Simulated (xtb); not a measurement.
xtb input (GFN2-xTB):

```bash
xtb mol.xyz --gfn 2 --sp --chrg 1 --uhf 1
```
mol.xyz:
```
10

O     -2.87744110     0.01366785     0.10108136
C     -1.94775120    -0.75697699     0.05935254
C     -0.53504450    -0.34402791     0.01469319
C     -0.09071362     0.95251776     0.01445650
S      1.61247492     0.98325368    -0.04491507
C      1.62296664    -0.75503532    -0.06585913
N      0.45087463    -1.30128969    -0.03121672
H     -2.09422763    -1.85295898     0.05151674
H     -0.69078089     1.84628298     0.04608195
H      2.55207220    -1.30456311    -0.10495011
```

Output:

```
           -------------------------------------------------
          |                Calculation Setup                |
           -------------------------------------------------

           -------------------------------------------------
          |                 G F N 2 - x T B                 |
           -------------------------------------------------

        Reference                      10.1021/acs.jctc.8b01176
      * Hamiltonian:
        H0-scaling (s, p, d)           1.850000    2.230000    2.230000
        zeta-weighting                 0.500000
      * Dispersion:
        s8                             2.700000
        a1                             0.520000
        a2                             5.000000
        s9                             5.000000
      * Repulsion:
        kExp                           1.500000    1.000000
        rExp                           1.000000
      * Coulomb:
        alpha                          2.000000
        third order                    shell-resolved
        anisotropic                    true
        a3                             3.000000
        a5                             4.000000
        cn-shift                       1.200000
        cn-exp                         4.000000
        max-rad                        5.000000

          ...................................................
          :                      SETUP                      :
          :.................................................:
          :  # basis functions                  37          :
          :  # atomic orbitals                  36          :
          :  # shells                           18          :
          :  # electrons                        35          :
          :  max. iterations                   250          :
          :  Hamiltonian                  GFN2-xTB          :
          :  restarted?                      false          :
          :  GBSA solvation                  false          :
          :  PC potential                    false          :
          :  electronic temp.          300.0000000     K    :
          :  accuracy                    1.0000000          :
          :  -> integral cutoff          0.2500000E+02      :
          :  -> integral neglect         0.1000000E-07      :
          :  -> SCF convergence          0.1000000E-05 Eh   :
          :  -> wf. convergence          0.1000000E-03 e    :
          :  Broyden damping             0.4000000          :
          :  net charge                          1          :
          :  unpaired electrons                  1          :
          ...................................................

 iter      E             dE          RMSdq      gap      omega  full diag
   1    -19.8651264 -0.198651E+02  0.611E+00    2.90       0.0  T
   2    -19.8505557  0.145707E-01  0.454E+00    2.54       1.0  T
   3    -19.9340917 -0.835360E-01  0.434E+00    3.00       1.0  T
   4    -19.9803582 -0.462665E-01  0.220E+00    3.08       1.0  T
   5    -19.8788013  0.101557E+00  0.308E+00    2.23       1.0  T
   6    -19.9658003 -0.869990E-01  0.132E+00    3.10       1.0  T
   7    -19.9474381  0.183622E-01  0.180E+00    3.01       1.0  T
   8    -19.9924921 -0.450540E-01  0.426E-01    3.09       1.0  T
   9    -19.9946549 -0.216280E-02  0.206E-01    3.10       1.0  T
  10    -19.9932763  0.137858E-02  0.360E-01    3.10       1.0  T
  11    -19.9930238  0.252445E-03  0.375E-01    3.09       1.0  T
  12    -19.9949505 -0.192669E-02  0.896E-02    3.10       1.0  T
  13    -19.9947710  0.179546E-03  0.141E-01    3.10       1.0  T
  14    -19.9950213 -0.250268E-03  0.568E-02    3.10       1.0  T
  15    -19.9950619 -0.406086E-04  0.212E-02    3.10       1.5  T
  16    -19.9950660 -0.409584E-05  0.119E-02    3.10       2.6  T
  17    -19.9950674 -0.143266E-05  0.669E-03    3.10       4.7  T
  18    -19.9950680 -0.631721E-06  0.665E-04    3.10      47.6  T
  19    -19.9950680 -0.629369E-08  0.781E-05    3.10     404.9  T

   *** convergence criteria satisfied after 19 iterations ***

         #    Occupation            Energy/Eh            Energy/eV
      -------------------------------------------------------------
         1        2.0000           -0.9644564             -26.2442
       ...           ...                  ...                  ...
        12        2.0000           -0.7162403             -19.4899
        13        2.0000           -0.7053985             -19.1949
        14        2.0000           -0.6970532             -18.9678
        15        2.0000           -0.6524504             -17.7541
        16        1.8794           -0.6351445             -17.2832
        17        1.8095           -0.6346315             -17.2692
        18        1.3111           -0.6325020             -17.2113 (HOMO)
        19                         -0.5187283             -14.1153 (LUMO)
        20                         -0.4783157             -13.0156
        21                         -0.4154638             -11.3053
        22                         -0.3915737             -10.6553
        23                         -0.3302753              -8.9872
       ...                                ...                  ...
        36                          0.4328656              11.7789
      -------------------------------------------------------------
                  HL-Gap            0.1137736 Eh            3.0959 eV
             Fermi-level           -0.6044361 Eh          -16.4475 eV

 SCC (total)                   0 d,  0 h,  0 min,  0.012 sec
 SCC setup                      ...        0 min,  0.000 sec (  0.926%)
 Dispersion                     ...        0 min,  0.000 sec (  0.438%)
 classical contributions        ...        0 min,  0.000 sec (  0.145%)
 integral evaluation            ...        0 min,  0.001 sec ( 11.021%)
 iterations                     ...        0 min,  0.008 sec ( 64.848%)
 molecular gradient             ...        0 min,  0.003 sec ( 21.490%)
 printout                       ...        0 min,  0.000 sec (  1.031%)

         :::::::::::::::::::::::::::::::::::::::::::::::::::::
         ::                     SUMMARY                     ::
         :::::::::::::::::::::::::::::::::::::::::::::::::::::
         :: total energy             -19.764870772828 Eh    ::
         :: gradient norm              0.070555770159 Eh/a0 ::
         :: HOMO-LUMO gap              3.095937477349 eV    ::
         ::.................................................::
         :: SCC energy               -19.995063904539 Eh    ::
         :: -> isotropic ES            0.117719322027 Eh    ::
         :: -> anisotropic ES         -0.006213849197 Eh    ::
         :: -> anisotropic XC          0.009201228118 Eh    ::
         :: -> dispersion             -0.007260671609 Eh    ::
         :: repulsion energy           0.230193131710 Eh    ::
         :: add. restraining           0.000000000000 Eh    ::
         :: total charge               1.000000000004 e     ::
         :::::::::::::::::::::::::::::::::::::::::::::::::::::

           -------------------------------------------------
          |                Property Printout                |
           -------------------------------------------------

    * Orbital Energies and Occupations

         #    Occupation            Energy/Eh            Energy/eV
      -------------------------------------------------------------
         1        2.0000           -0.9644564             -26.2442
       ...           ...                  ...                  ...
         6        2.0000           -0.8151244             -22.1807
         7        2.0000           -0.8018101             -21.8184
         8        2.0000           -0.7788316             -21.1931
         9        2.0000           -0.7720383             -21.0082
        10        2.0000           -0.7564967             -20.5853
        11        2.0000           -0.7397876             -20.1306
        12        2.0000           -0.7162403             -19.4899
        13        2.0000           -0.7053985             -19.1949
        14        2.0000           -0.6970532             -18.9678
        15        2.0000           -0.6524504             -17.7541
        16        1.8794           -0.6351445             -17.2832
        17        1.8095           -0.6346315             -17.2692
        18        1.3111           -0.6325020             -17.2113 (HOMO)
        19                         -0.5187283             -14.1153 (LUMO)
        20                         -0.4783157             -13.0156
        21                         -0.4154638             -11.3053
        22                         -0.3915737             -10.6553
        23                         -0.3302753              -8.9872
        24                         -0.2120552              -5.7703
        25                         -0.1820577              -4.9540
        26                         -0.1768671              -4.8128
        27                         -0.1322230              -3.5980
        28                         -0.0827381              -2.2514
        29                         -0.0407619              -1.1092
       ...                                ...                  ...
        36                          0.4328656              11.7789
      -------------------------------------------------------------
                  HL-Gap            0.1137736 Eh            3.0959 eV
             Fermi-level           -0.6044361 Eh          -16.4475 eV

     #   Z          covCN         q      C6AA      α(0)
     1   8 O        0.856    -0.112    16.687     5.477
     2   6 C        2.761     0.220    23.364     7.916
     3   6 C        3.236     0.080    25.392     8.175
     4   6 C        2.916    -0.026    28.661     8.779
     5  16 S        2.281     0.362   127.167    18.980
     6   6 C        2.966     0.049    26.898     8.507
     7   7 N        1.951    -0.072    23.358     7.167
     8   1 H        0.922     0.198     1.111     1.648
     9   1 H        0.926     0.149     1.397     1.848
    10   1 H        0.926     0.153     1.373     1.832

 Mol. C6AA /au·bohr⁶  :       1928.029311
 Mol. C8AA /au·bohr⁸  :      58111.634877
 Mol. α(0) /au        :         70.328274

Wiberg/Mayer (AO) data.
largest (>0.10) Wiberg bond orders for each atom

 ---------------------------------------------------------------------------
     #   Z sym  total        # sym  WBO       # sym  WBO       # sym  WBO
 ---------------------------------------------------------------------------
     1   8 O    2.177 --     2 C    1.926
     2   6 C    3.862 --     1 O    1.926     3 C    1.020     8 H    0.820
     3   6 C    3.851 --     4 C    1.462     7 N    1.216     2 C    1.020
     4   6 C    3.930 --     3 C    1.462     5 S    1.327     9 H    0.947
     5  16 S    2.707 --     4 C    1.327     6 C    1.158
     6   6 C    3.889 --     7 N    1.663     5 S    1.158    10 H    0.939
     7   7 N    3.131 --     6 C    1.663     3 C    1.216
     8   1 H    0.884 --     2 C    0.820
     9   1 H    0.976 --     4 C    0.947
    10   1 H    0.969 --     6 C    0.939
 ---------------------------------------------------------------------------

Topologies differ in total number of bonds
Writing topology from bond orders to xtbtopo.mol

molecular dipole:
                 x           y           z       tot (Debye)
 q only:        0.673      -0.185      -0.026
   full:        0.714      -0.218      -0.028       1.898
molecular quadrupole (traceless):
                xx          xy          yy          xz          yz          zz
 q only:        7.186       5.193       1.260      -0.487      -0.067      -8.446
  q+dip:        6.641       5.559       2.253      -0.480      -0.063      -8.894
   full:        5.811       5.636       0.947      -0.375      -0.106      -6.758
Note: The following floating-point exceptions are signalling: IEEE_UNDERFLOW_FLAG IEEE_DENORMAL
normal termination of xtb

           -------------------------------------------------
          | TOTAL ENERGY              -19.764870772828 Eh   |
          | GRADIENT NORM               0.070555770159 Eh/α |
          | HOMO-LUMO GAP               3.095937477349 eV   |
           -------------------------------------------------

------------------------------------------------------------------------
------------------------------------------------------------------------
 total:
 SCF:
```
